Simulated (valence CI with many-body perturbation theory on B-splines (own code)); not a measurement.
Ra⁸³⁺: one-electron terms

Computed by configuration interaction combined with many-body perturbation theory (CI+MBPT): three valence electrons over a frozen Dirac-Fock core [He], a basis of 11 s, 11 p, 9 d, 7 f, 5 g, 2 h, 1 i functions for each j, with the one-electron correlation potential Σ1, the two-electron term Σ2, the three-electron term Σ3, Breit, model QED; selected CI, second order for the rest (own B-spline code, finite nucleus).

No measured spectrum was set against this ion. As an estimate, large intervals hold to a few tenths of a per cent, small ones and those within an open d or f shell to about a per cent.

These are the spectroscopic orbitals of the CI (the correlating ones are not listed), shaped by the core and the other valence electrons. h is the expectation value of the core's Dirac-Fock operator, without the valence repulsion; Σ1 is computed up to l = 3 at one energy for each symmetry, that of its lowest orbital but kept below the first core excitation, so for empty shells it is not the orbital's own correlation shift; Breit and QED include the response of the core.

```
Orbital  h (hartree)  Σ1 (cm⁻¹)  Breit (cm⁻¹)  QED (cm⁻¹)  ⟨r⟩ (bohr)
  2s1/2      -1085.8      -1882        234991      313256     0.05845
  3s1/2      -465.81       -499         64328       90200      0.1385
  4s1/2      -255.52       -198         25071       36672      0.2547
  5s1/2      -160.74      -98.3         12417       18321      0.4064
  2p1/2        -1076      -5763        478389       33307     0.04729
  3p1/2      -463.14      -1376        124374        7131      0.1280
  4p1/2      -254.45       -535         47777        2753      0.2446
  5p1/2      -160.21       -262         23519        1350      0.3968
  2p3/2      -950.72      -2605        130763       51899     0.05619
  3p3/2      -425.79       -634         37721       13850      0.1408
  4p3/2      -238.87       -250         20339        5630      0.2617
  5p3/2      -152.32       -124         10277        2829      0.4181
  3d3/2      -425.02       -287          4366         102      0.1179
  4d3/2      -238.55       -127          2426         304      0.2391
  5d3/2      -152.15      -66.2          1140         208      0.3959
  3d5/2      -415.37       -220          1357        4237      0.1221
  4d5/2      -234.44      -96.2           760        2020      0.2442
  5d5/2      -150.05      -50.0           352        1081      0.4021
  4f5/2       -234.4      -21.3          25.9        -480      0.2092
  5f5/2      -150.03      -12.3          21.5        -227      0.3672
  4f7/2      -232.44      -19.1           7.9         472      0.2119
  5f7/2      -149.02      -10.9           6.6         261      0.3704
  5g7/2      -149.02                      0.1        -161      0.3230
  5g9/2      -148.43                      0.0         129      0.3251
```

Among the shells of the start configuration 2s2 2p1, Σ1 is largest in size for 2p1/2, where it is 0.0024 % of h.

Lowest root of each symmetry, sizes in configuration state functions:

```json
{"J": "1/2", "Parity": "even", "Roots": "17", "Reference": "50", "Variational": "10661", "Second order": "4722", "Change by selected CI (cm⁻¹)": "-22226", "Change by second order (cm⁻¹)": "0"}
{"J": "3/2", "Parity": "even", "Roots": "19", "Reference": "70", "Variational": "16213", "Second order": "11106", "Change by selected CI (cm⁻¹)": "-12397", "Change by second order (cm⁻¹)": "-1"}
{"J": "5/2", "Parity": "even", "Roots": "14", "Reference": "66", "Variational": "17088", "Second order": "22712", "Change by selected CI (cm⁻¹)": "-15332", "Change by second order (cm⁻¹)": "-1"}
{"J": "7/2", "Parity": "even", "Roots": "5", "Reference": "41", "Variational": "13474", "Second order": "16305", "Change by selected CI (cm⁻¹)": "-7111", "Change by second order (cm⁻¹)": "-4"}
{"J": "9/2", "Parity": "even", "Roots": "2", "Reference": "23", "Variational": "8793", "Second order": "8344", "Change by selected CI (cm⁻¹)": "-12415", "Change by second order (cm⁻¹)": "-3"}
{"J": "1/2", "Parity": "odd", "Roots": "16", "Reference": "48", "Variational": "10306", "Second order": "6393", "Change by selected CI (cm⁻¹)": "-19888", "Change by second order (cm⁻¹)": "0"}
{"J": "3/2", "Parity": "odd", "Roots": "21", "Reference": "72", "Variational": "16368", "Second order": "9850", "Change by selected CI (cm⁻¹)": "-15934", "Change by second order (cm⁻¹)": "0"}
{"J": "5/2", "Parity": "odd", "Roots": "13", "Reference": "62", "Variational": "17056", "Second order": "18842", "Change by selected CI (cm⁻¹)": "-18207", "Change by second order (cm⁻¹)": "-1"}
{"J": "7/2", "Parity": "odd", "Roots": "6", "Reference": "43", "Variational": "12730", "Second order": "17073", "Change by selected CI (cm⁻¹)": "-12448", "Change by second order (cm⁻¹)": "-2"}
{"J": "9/2", "Parity": "odd", "Roots": "2", "Reference": "20", "Variational": "6412", "Second order": "11085", "Change by selected CI (cm⁻¹)": "-7279", "Change by second order (cm⁻¹)": "-4"}
```

The calculation behind this took 1.8 min on one thread of AMD EPYC 9R14 (Zen 4). The host was shared with other jobs.
